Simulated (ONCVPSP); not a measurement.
Pseudopotential generation for uranium: ONCV, LDA (Perdew-Zunger), fully relativistic.

- Element: U (Z = 92)
- Generator: ONCVPSP 4.0.1
- Type: optimised norm-conserving Vanderbilt (ONCV)
- Functional: LDA (Perdew-Zunger)
- Relativity: fully relativistic
- Frozen core: [Xe] 4f14 5d10 6s2
- Valence charge: 12
- Reference configuration: 5f3 6p6 6d1 7s2
- Partial waves: 7s: rc 3.25 bohr, ncon 3, nbas 7, qcut 1.7 1/bohr, 2 projectors, debl 1.1 Ha; 6p: rc 3.00 bohr, ncon 3, nbas 6, qcut 4.7 1/bohr, 3 projectors, debl 3.9 Ha; 6d: rc 3.05 bohr, ncon 4, nbas 7, qcut 3.6 1/bohr, 1 projector; 5f: rc 1.75 bohr, ncon 5, nbas 10, qcut 11.7 1/bohr, local
- Local potential: the f channel
- Core correction: none

Open shells are filled in proportion to 2j + 1.

All-electron outer shells of the reference configuration (LDA (Perdew-Zunger), scalar-relativistic, ld1.x):

```tsv
shell	level (eV)	outermost node (bohr)	outermost maximum (bohr)
6s	-48.09	0.78	1.35
6p	-23.37	0.89	1.61
7s	-4.40	1.75	3.46
5f	-3.48	0.44	1.07
6d	-2.47	1.07	2.41
7p	-1.22	2.22	4.97
```

(1) Does this generation succeed?

## Answers

(1) No. ONCVPSP 4.0.1 stopped with "oncvpsp_r: lschvkbb convergence ERROR, n= 4 l= 3": the bound-state solver with the separable projectors failed.

Cost: the ONCVPSP run behind this lasted 3.8 s of wall time on one thread (processor not recorded).
